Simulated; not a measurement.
Species: Rn2+. Configuration: [Hg] 6p4.

Method: Dirac Kohn-Sham, PBE, spin-unpolarised, spherical densities, finite nucleus; open shells fill j = l - 1/2 first; Fermi nuclear charge, rms radius 5.6915 fm; computed with a radial shooting solver on a logarithmic mesh with Libxc functionals.

Energy parts (hartree):
| part | energy |
|---|---|
| total | -23610.8960 |
| kinetic | 27969.1079 |
| electron-nucleus | -60090.8568 |
| Hartree | 8934.4990 |
| exchange-correlation | -423.6460 |

Orbitals (lengths in bohr, moments of r in powers of bohr; <r^-3> diverges for s and p1/2; r(90%) holds 90 % of the orbital's charge):
| orbital | occ. | eigenvalue (hartree) | r(90%) | <r^-3> | small-component weight |
|---|---|---|---|---|---|
| 1s1/2 | 2 | -3615.203 | 0.0277 | - | 1.09e-01 |
| 2s1/2 | 2 | -658.3112 | 0.0985 | - | 2.53e-02 |
| 2p1/2 | 2 | -633.7625 | 0.0857 | - | 2.55e-02 |
| 2p3/2 | 4 | -532.6858 | 0.0982 | 27700 | 2.21e-02 |
| 3s1/2 | 2 | -161.9621 | 0.240 | - | 8.60e-03 |
| 3p1/2 | 2 | -150.7425 | 0.231 | - | 8.56e-03 |
| 3p3/2 | 4 | -127.8822 | 0.255 | 6674 | 7.57e-03 |
| 3d3/2 | 4 | -109.5384 | 0.229 | 1178 | 7.46e-03 |
| 3d5/2 | 6 | -104.7517 | 0.236 | 940.5 | 7.20e-03 |
| 4s1/2 | 2 | -39.14384 | 0.511 | - | 3.03e-03 |
| 4p1/2 | 2 | -34.18281 | 0.517 | - | 2.93e-03 |
| 4p3/2 | 4 | -28.43686 | 0.566 | 1689 | 2.55e-03 |
| 4d3/2 | 4 | -20.37663 | 0.583 | 274.6 | 2.34e-03 |
| 4d5/2 | 6 | -19.30595 | 0.599 | 213.8 | 2.25e-03 |
| 4f5/2 | 6 | -8.78580 | 0.635 | 49.66 | 1.90e-03 |
| 4f7/2 | 8 | -8.52702 | 0.643 | 46.84 | 1.86e-03 |
| 5s1/2 | 2 | -8.08137 | 1.09 | - | 8.82e-04 |
| 5p1/2 | 2 | -6.28185 | 1.16 | - | 7.93e-04 |
| 5p3/2 | 4 | -5.08072 | 1.28 | 349.9 | 6.69e-04 |
| 5d3/2 | 4 | -2.49510 | 1.56 | 42.71 | 4.83e-04 |
| 5d5/2 | 6 | -2.33207 | 1.61 | 32.63 | 4.56e-04 |
| 6s1/2 | 2 | -1.46841 | 2.59 | - | 1.79e-04 |
| 6p1/2 | 2 | -1.02270 | 3.02 | - | 1.34e-04 |
| 6p3/2 | 2 | -0.86310 | 3.37 | 45.43 | 1.08e-04 |

The highest occupied level is 6p3/2 at -23.486 eV. The electron density at the nucleus is 3.76e+06 e/bohr^3. Summed over all electrons, <r^2> = 55.35 bohr^2, which gives a Langevin (diamagnetic) susceptibility term of -43.8 x 10^-6 cm^3/mol. The density falls to 0.001 e/bohr^3 at r = 3.99 bohr.

Time and hardware: the run behind this took 0.16 s of wall time on one thread (processor not recorded).
